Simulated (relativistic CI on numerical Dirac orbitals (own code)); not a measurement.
Radial Dirac CI calculation of Cm IV: levels, rates and radial parameters.

Command:

```sh
python run_levels.py task.json out
```

Input:

```
atom Cm  Z=96  charge=3  electrons=93
nucleus A=247  rms_radius_fm=5.8153
hamiltonian dirac-coulomb  breit=on  qed=on  c_scale=1
orbitals kli  potential=per-configuration
slater_scale 0.85
correlation p86
mixing on
configurations
  [Rn] 5f7
  [Rn] 5f6 6d
  [Rn] 5f5 6d2
  [Rn] 5f6 7s
  [Rn] 5f6 7p
  [Rn] 5f6 5g
  [Rn] 5f5 6d 7s
  [Rn] 5f5 7s2
  [Rn] 5f6 8s
  [Rn] 5f6 7d
end
```

Hardware: one thread of AMD EPYC 9R45 96-Core, on a shared host. Rates were computed among at most 500 levels.

**Question.** How large is the problem, and how long does it take?

**Answer.** 24925 determinants at the lowest M give 24925 levels; 104 SCF iterations in all; about 98 s of CPU and 1.9 GiB at the peak.
